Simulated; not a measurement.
Problem. Mc, 115 electrons, occupied as [Rn] 5f14 6d8 7s2 7p3 7d2 (a chosen configuration; the ground configuration is not known). Method: scalar-relativistic Kohn-Sham, OLYP, spin-unpolarised, spherical densities, point nucleus; computed with a radial shooting solver on a logarithmic mesh with Libxc functionals. Some entries of the table are withheld. Estimate them.

orbital,occ.,eigenvalue (eV),<r> (bohr)
1s,2,-209188.8,0.009177
2s,2,(1),(2)
2p,6,(3),0.04013
3s,2,-11677.70,0.1017
3p,6,-8547.231,0.1132
3d,10,-6833.201,0.1048
4s,2,-3399.241,0.2171
4p,6,-2391.286,0.2478
4d,10,-1739.997,0.2562
4f,14,-1148.990,0.2423
5s,2,-923.7392,0.4263
5p,6,-586.6381,0.5002
5d,10,-346.6717,0.5619
6s,2,-196.0037,(4)
5f,14,(5),0.6539
6p,6,-101.2892,1.067
6d,8,-35.1506,(6)
7s,2,-29.3330,1.905
7p,3,-10.6823,2.702
7d,2,-0.9196,6.051

Solution. 
(1) 2s eigenvalue (eV): -43251.28
(2) 2s <r> (bohr): 0.03870
(3) 2p eigenvalue (eV): -31436.38
(4) 6s <r> (bohr): 0.8529
(5) 5f eigenvalue (eV): -128.7133
(6) 6d <r> (bohr): 1.404

Time and hardware: the calculation behind this took 0.32 s of wall time on one thread (processor not recorded).
